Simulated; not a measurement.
Task: Isoelectronic series with 19 electrons, all held in the configuration [Ar] 4s1, which need not be the ground one along the series. Calculated with a radial shooting solver on a logarithmic mesh with Libxc functionals: scalar-relativistic Kohn-Sham, r2SCAN, spin-polarised, spherical densities, finite nucleus; open shells are filled with parallel spins first (spin-orbit coupling, left out, can overturn this in heavy ions); meta-GGA in the generalised Kohn-Sham scheme; Fermi nuclear charge, rms radius of each element as measured or else 0.836 A^(1/3) + 0.57 fm. Total energies (hartree) and mean radii <r> (bohr):

| ion | E (hartree) | 4s up | 3p down | 3p up |
|---|---|---|---|---|
| K | -602.27879 | 4.965 | 1.431 | 1.435 |
| Cr5+ | -1043.46872 | 2.028 | 0.8771 | 0.8787 |
| Cu10+ | -1613.01098 | 1.377 | 0.6408 | 0.6414 |
| Se15+ | -2312.75086 | 1.052 | 0.5060 | 0.5063 |
| Ru25+ | -4113.75558 | 0.7169 | 0.3562 | 0.3563 |
| In30+ | -5222.07923 | 0.6176 | 0.3099 | 0.3100 |
| Xe35+ | -6474.81816 | 0.5416 | 0.2740 | 0.2740 |
| Pr40+ | -7877.3980 | 0.4814 | 0.2452 | 0.2453 |
| Tm50+ | -11158.6817 | 0.3916 | 0.2020 | 0.2021 |
| W55+ | -13053.7942 | 0.3571 | 0.1853 | 0.1854 |
| Au60+ | -15132.1309 | 0.3273 | 0.1710 | 0.1710 |
| Po65+ | -17406.1770 | 0.3014 | 0.1585 | 0.1585 |
| Ac70+ | -19891.2033 | 0.2785 | 0.1475 | 0.1475 |
| Pu75+ | -22605.0314 | 0.2580 | 0.1377 | 0.1378 |
| Es80+ | -25572.5400 | 0.2395 | 0.1290 | 0.1291 |

Estimate the row of Gd45+.

Result: E (hartree) -9436.1512; 4s up 0.4324; 3p down 0.2217; 3p up 0.2217.

Timing: 16 timed runs behind this took 0.1 to 3.6 s of wall time each (median 0.12 s), on one thread of Arm Neoverse V1. The hosts were shared, so the times are rough.
